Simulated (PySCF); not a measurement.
**Energy of Po⁺ (polonium, charge +1) between two integer charges**

The 6p alpha orbital of [Xe] 4f14 5d10 6s2 6p3 is emptied in steps (occupation f), with all orbitals relaxed, ending at [Xe] 4f14 5d10 6s2 6p2. Calculation: PySCF 2.14, in def2-SVP with the def2 core potential (60 electrons); a scalar-relativistic core potential. The exact energy is a straight line in f; departures are measured from the line between the end points of the same method.

Among UHF, LDA, PBE, PBE0, r2SCAN, LC-wPBE, BHandHLYP, wB97X, HSE06, B3LYP, which shows the largest delocalisation error (convex curve), and which is closest to linear?

Most convex: LDA (-0.998 eV at f = 0.4); closest to linear: LC-wPBE (-0.068 eV).

```
  f  UHF (eV)  LDA (eV)  PBE (eV)  PBE0 (eV)  r2SCAN (eV)  LC-wPBE (eV)  BHandHLYP (eV)  wB97X (eV)  HSE06 (eV)  B3LYP (eV)
  1     0.000     0.000     0.000      0.000        0.000         0.000           0.000       0.000       0.000       0.000
0.8     0.068    -0.662    -0.645     -0.467       -0.604        -0.049          -0.304      -0.095      -0.533      -0.517
0.6     0.101    -0.996    -0.968     -0.699       -0.898        -0.071          -0.457      -0.145      -0.801      -0.777
0.4     0.100    -0.998    -0.968     -0.698       -0.890        -0.068          -0.457      -0.147      -0.801      -0.777
0.2     0.066    -0.667    -0.645     -0.464       -0.589        -0.043          -0.305      -0.100      -0.534      -0.519
  0     0.000     0.000     0.000      0.000        0.000         0.000           0.000       0.000       0.000       0.000
```

| method | E(f=0) − E(f=1) (eV) | −ε at f=1 (eV) | −ε at f=0.4 (eV) |
| --- | --- | --- | --- |
| UHF | 17.470 | 17.901 | 17.381 |
| LDA | 18.048 | 13.924 | 18.870 |
| PBE | 17.844 | 13.820 | 18.651 |
| PBE0 | 17.939 | 15.020 | 18.529 |
| r2SCAN | 18.067 | 14.271 | 18.849 |
| LC-wPBE | 17.991 | 17.678 | 18.063 |
| BHandHLYP | 17.806 | 15.906 | 18.184 |
| wB97X | 17.582 | 16.995 | 17.692 |
| HSE06 | 17.911 | 14.579 | 18.578 |
| B3LYP | 17.867 | 14.641 | 18.512 |

Reference removal energy between the ground levels: 19.3 ± 1.7 eV (semi-empirical (NIST evaluation); NIST Atomic Spectra Database, ionization energies). The calculation has no spin-orbit coupling. UHF lacks correlation.

Cost: 10 timed runs behind this took 0.07 to 4.2 s of wall time each (median 2.1 s), on one thread of Intel Xeon Platinum 8488C. The hosts were shared with other jobs, which can slow a run.
